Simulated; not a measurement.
Isoelectronic series with 86 electrons, all held in the configuration [Rn], which need not be the ground one along the series. All-electron calculation, scalar-relativistic Kohn-Sham, LDA (Slater exchange, Perdew-Wang correlation), spin-unpolarised, spherical densities, point nucleus. Program: a radial shooting solver on a logarithmic mesh with Libxc functionals. Total energies (hartree) and mean radii <r> (bohr):

| ion | E (hartree) | 6p | 6s | 5d | 5p |
|---|---|---|---|---|---|
| Rn | -23544.3643 | 2.476 | 1.858 | 1.077 | 0.8704 |
| Fr+ | -24245.9412 | 2.234 | 1.755 | 1.035 | 0.8473 |
| Ra2+ | -24960.9421 | 2.059 | 1.665 | 0.9958 | 0.8253 |
| Ac3+ | -25689.5176 | 1.921 | 1.585 | 0.9603 | 0.8044 |
| Th4+ | -26431.8339 | 1.808 | 1.513 | 0.9277 | 0.7844 |
| Pa5+ | -27188.0698 | 1.712 | 1.449 | 0.8976 | 0.7653 |
| U6+ | -27958.4169 | 1.629 | 1.391 | 0.8697 | 0.7471 |
| Np7+ | -28743.0791 | 1.556 | 1.338 | 0.8438 | 0.7297 |
| Pu8+ | -29542.2728 | 1.491 | 1.290 | 0.8195 | 0.7131 |
| Am9+ | -30356.2275 | 1.433 | 1.245 | 0.7969 | 0.6972 |
| Cm10+ | -31185.1866 | 1.380 | 1.204 | 0.7756 | 0.6819 |
| Bk11+ | -32029.4080 | 1.332 | 1.165 | 0.7555 | 0.6673 |
| Cf12+ | -32889.1657 | 1.287 | 1.129 | 0.7366 | 0.6533 |
| Es13+ | -33764.7500 | 1.246 | 1.096 | 0.7187 | 0.6399 |
| Fm14+ | -34656.4700 | 1.208 | 1.064 | 0.7018 | 0.6270 |

Cost: 15 timed runs behind this took 0.18 to 0.2 s of wall time each (median 0.19 s), on one thread (processor not recorded).
